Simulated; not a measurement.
Born–Oppenheimer molecular dynamics of BrClH4OSi (8 atoms, charge 0, multiplicity 1). It starts at the highest image of a converged band, a first-order saddle point between two minima.

All numbers below come from RKS PBE0/def2-SVP.

- ensemble: NVE (velocity Verlet)
- time step: 0.5 fs
- steps asked: 200
- starting velocities drawn for: 300 K
- seed: 4280

Frames 2.5 fs apart, positions in Å.

Velocities at 60.0 fs (Å/ps):

```
Si 1.35 2.99 0.23
Br 0.89 -1.45 0.42
H -2.96 6.05 20.52
H -3.70 23.47 -0.34
Cl -2.34 -0.98 1.04
H 2.48 12.27 8.15
O -0.88 2.16 -5.59
H -7.24 -10.24 -15.70
```

```xyz
8
Properties=species:S:1:pos:R:3 time_fs=60.0 energy_less_start_eV=0.074 T=205
Si 0.054 -0.102 -0.688
Br 2.103 -1.017 0.127
H 0.873 0.766 -1.542
H -0.409 -1.405 -1.065
Cl -1.882 0.917 -0.853
H 0.788 0.372 1.575
O -0.052 0.398 1.078
H -0.721 1.084 1.312
8
Properties=species:S:1:pos:R:3 time_fs=62.5 energy_less_start_eV=0.098 T=175
Si 0.058 -0.094 -0.688
Br 2.106 -1.021 0.128
H 0.861 0.794 -1.501
H -0.432 -1.375 -1.075
Cl -1.888 0.915 -0.851
H 0.791 0.400 1.591
O -0.055 0.404 1.065
H -0.736 1.056 1.272
8
Properties=species:S:1:pos:R:3 time_fs=65.0 energy_less_start_eV=0.058 T=226
Si 0.062 -0.085 -0.687
Br 2.108 -1.025 0.129
H 0.847 0.851 -1.487
H -0.477 -1.397 -1.100
Cl -1.893 0.912 -0.848
H 0.768 0.423 1.586
O -0.056 0.411 1.056
H -0.767 1.049 1.240
8
Properties=species:S:1:pos:R:3 time_fs=67.5 energy_less_start_eV=0.095 T=178
Si 0.066 -0.077 -0.689
Br 2.112 -1.029 0.131
H 0.828 0.923 -1.493
H -0.517 -1.421 -1.127
Cl -1.899 0.910 -0.845
H 0.745 0.441 1.578
O -0.059 0.418 1.048
H -0.803 1.054 1.217
8
Properties=species:S:1:pos:R:3 time_fs=70.0 energy_less_start_eV=0.100 T=171
Si 0.070 -0.071 -0.692
Br 2.115 -1.033 0.132
H 0.793 0.984 -1.499
H -0.529 -1.406 -1.142
Cl -1.904 0.908 -0.842
H 0.751 0.458 1.589
O -0.067 0.427 1.043
H -0.813 1.044 1.196
8
Properties=species:S:1:pos:R:3 time_fs=72.5 energy_less_start_eV=0.081 T=197
Si 0.074 -0.066 -0.698
Br 2.118 -1.037 0.133
H 0.742 1.014 -1.496
H -0.507 -1.352 -1.144
Cl -1.909 0.906 -0.839
H 0.747 0.472 1.594
O -0.075 0.437 1.040
H -0.816 1.041 1.183
8
Properties=species:S:1:pos:R:3 time_fs=75.0 energy_less_start_eV=0.097 T=176
Si 0.078 -0.060 -0.706
Br 2.121 -1.042 0.135
H 0.690 1.018 -1.487
H -0.469 -1.302 -1.147
Cl -1.915 0.905 -0.835
H 0.716 0.483 1.583
O -0.082 0.446 1.040
H -0.837 1.063 1.184
8
Properties=species:S:1:pos:R:3 time_fs=77.5 energy_less_start_eV=0.099 T=173
Si 0.083 -0.054 -0.714
Br 2.124 -1.046 0.136
H 0.660 1.017 -1.491
H -0.438 -1.306 -1.170
Cl -1.921 0.904 -0.832
H 0.704 0.496 1.589
O -0.092 0.456 1.041
H -0.845 1.084 1.189
8
Properties=species:S:1:pos:R:3 time_fs=80.0 energy_less_start_eV=0.066 T=215
Si 0.088 -0.046 -0.721
Br 2.127 -1.050 0.137
H 0.665 1.030 -1.518
H -0.415 -1.359 -1.210
Cl -1.928 0.903 -0.828
H 0.708 0.509 1.611
O -0.104 0.467 1.043
H -0.831 1.093 1.192
8
Properties=species:S:1:pos:R:3 time_fs=82.5 energy_less_start_eV=0.081 T=196
Si 0.092 -0.040 -0.729
Br 2.130 -1.053 0.138
H 0.698 1.046 -1.557
H -0.385 -1.403 -1.248
Cl -1.934 0.901 -0.824
H 0.685 0.517 1.614
O -0.114 0.477 1.048
H -0.828 1.118 1.198
8
Properties=species:S:1:pos:R:3 time_fs=85.0 energy_less_start_eV=0.092 T=182
Si 0.095 -0.036 -0.737
Br 2.133 -1.057 0.139
H 0.740 1.040 -1.586
H -0.340 -1.397 -1.270
Cl -1.941 0.900 -0.821
H 0.656 0.522 1.613
O -0.122 0.486 1.054
H -0.837 1.154 1.204
8
Properties=species:S:1:pos:R:3 time_fs=87.5 energy_less_start_eV=0.064 T=218
Si 0.098 -0.032 -0.747
Br 2.135 -1.060 0.139
H 0.777 1.005 -1.591
H -0.291 -1.347 -1.277
Cl -1.946 0.899 -0.817
H 0.660 0.525 1.635
O -0.132 0.496 1.059
H -0.828 1.172 1.201
```

Of the whole run (100 fs, mean temperature of the second half 181 K): The conserved energy stayed within 0.11 meV per atom of its start (net change 0.056 meV per atom), so the integration is sound. A run of 0.1 ps of so small a system gives no equilibrium averages. The orbitals stay closed-shell, which can raise the energy where a bond breaks towards radicals; this wasn't checked here.

Time of the run: 9.7 min on 2 threads of Arm Neoverse V1, with other jobs on the host, peak memory 0.23 GiB.
